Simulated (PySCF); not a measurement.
Ranking problems on computed properties.

All species are isolated and taken at one optimised geometry, non-relativistic unless stated; the electronic structure was computed with PySCF and density fitting.

The conformers computed, where there is a choice (atom-mapped SMILES and torsion angles):
- `[O:1]=[S:2](=[O:3])([OH:4])[C@H:5]1[CH:6]=[CH:7][C:8]([F:9])=[CH:10]1`: O1–S2–C5–C6 -167°, H–O4–S2–O1 11°
- `[CH3:1][O:2][C:3](=[O:4])[c:5]1[cH:6][p:7][cH:8][p:9][cH:10]1`: C1–O2–C3–O4 0°, O2–C3–C5–C6 3°
- `[CH3:1]/[CH:2]=[CH:3]\[P@:4](=[O:5])([CH2:6][CH3:7])[C:8]([F:9])([F:10])[F:11]`: C2–C3–P4–O5 -24°, C3–P4–C6–C7 177°, C3–P4–C8–F9 177°
- `[O:1]=[C:2]([Cl:3])[C:4]([F:5])([F:6])[C:7]([F:8])([F:9])[F:10]`: O1–C2–C4–F5 -32°, C2–C4–C7–F8 -58°
- `[CH3:1][SiH2:2][NH:3][SiH2:4][n:5]1[cH:6][n:7][cH:8][c:9]1[F:10]`: C1–Si2–N3–Si4 -175°, Si2–N3–Si4–N5 8°, N3–Si4–N5–C6 97°
- `[O:1]=[C:2]([F:3])[C:4]([F:5])([F:6])[F:7]`: O1–C2–C4–F5 -121°
- `[CH3:1][O:2][C:3](=[O:4])[c:5]1[cH:6][cH:7][p:8][cH:9][p:10]1`: C1–O2–C3–O4 0°, O2–C3–C5–C6 -177°
- `[CH3:1][P@:2](=[O:3])([CH:4]1[CH2:5][CH2:6][CH2:7]1)[C:8]([F:9])([F:10])[F:11]`: C1–P2–C4–C5 78°, C1–P2–C8–F9 60°
- `[N:1]#[C:2][CH2:3][C@@H:4]([F:5])[CH:6]=[C:7]1[CH2:8][CH2:9][CH2:10]1`: C2–C3–C4–F5 174°, C3–C4–C6–C7 103°

The conformers of `C=CC[P@H](=O)CCC(F)(F)F` aren't listed.

Question: Rank by HOMO energy, highest first (PBE0/pcSseg-1 at GFN2-xTB geometries).
A. `C[SiH2]N[SiH2]n1cncc1F`
B. `COC(=O)c1cpcpc1`
C. `C/C=C\[P@](=O)(CC)C(F)(F)F`
D. `CC#CC([SiH3])[SiH3]`
E. `OS(=O)([C@@H]1C=C(F)C=C1)=O`
F. `O=C(Cl)C(F)(F)C(F)(F)F`
G. `O=C(F)C(F)(F)F`

Answer: A (-6.64 eV), D (-6.92 eV), E (-7.33 eV), B (-7.55 eV), C (-8.04 eV), F (-9.61 eV), G (-10.25 eV).

Question: Rank by smallest rotational constant, highest first (GFN2-xTB).
A. `CC#CC([SiH3])[SiH3]`
B. `COC(=O)c1cpcpc1`
C. `O=C(F)C(F)(F)F`
D. `FC(F)([P@@](=O)(CC)/C=C\C)F`
E. `O=C(Cl)C(F)(F)C(F)(F)F`
F. `c1c(n(cn1)[SiH2]N[SiH2]C)F`
G. `O=S(=O)(O)[C@H]1C=CC(F)=C1`

Answer: C (2.021 GHz), A (0.934 GHz), E (0.883 GHz), G (0.792 GHz), D (0.650 GHz), F (0.590 GHz), B (0.473 GHz).

Question: Rank by HOMO–LUMO gap, highest first (PBE0/pcSseg-1 at GFN2-xTB geometries).
A. `FC(F)([P@@](C1CCC1)(C)=O)F`
B. `C(C)#CC([SiH3])[SiH3]`
C. `FC(CC[P@H](CC=C)=O)(F)F`
D. `COC(=O)c1ccpcp1`

Answer: A (8.84 eV), C (7.48 eV), B (7.29 eV), D (4.83 eV).

Question: Rank by dipole moment, lowest first (PBE0/pcSseg-1 at GFN2-xTB geometries).
A. `C[SiH2]N[SiH2]n1cncc1F`
B. `C(F)(F)(C(F)=O)F`
C. `COC(=O)C1=CP=CP=C1`
D. `F[C@H](CC#N)C=C1CCC1`
E. `COC(=O)c1ccpcp1`
F. `C/C=C\[P@](=O)(CC)C(F)(F)F`

Answer: B (0.64 D), E (0.98 D), D (1.62 D), C (2.09 D), F (3.71 D), A (4.32 D).

Q: By how much do the two ends of that ranking differ?

A: By 3.68 D, between `C[SiH2]N[SiH2]n1cncc1F` and `O=C(F)C(F)(F)F`.

Run times: 11 timed runs behind this (PBE0/pcSseg-1 NMR shielding; inputs of 7 to 21 atoms) needed 13 to 92 s of wall time each (median 53 s), on one thread of Arm Neoverse V1 or Arm Neoverse V2 (where recorded). Some hosts were shared with other jobs.
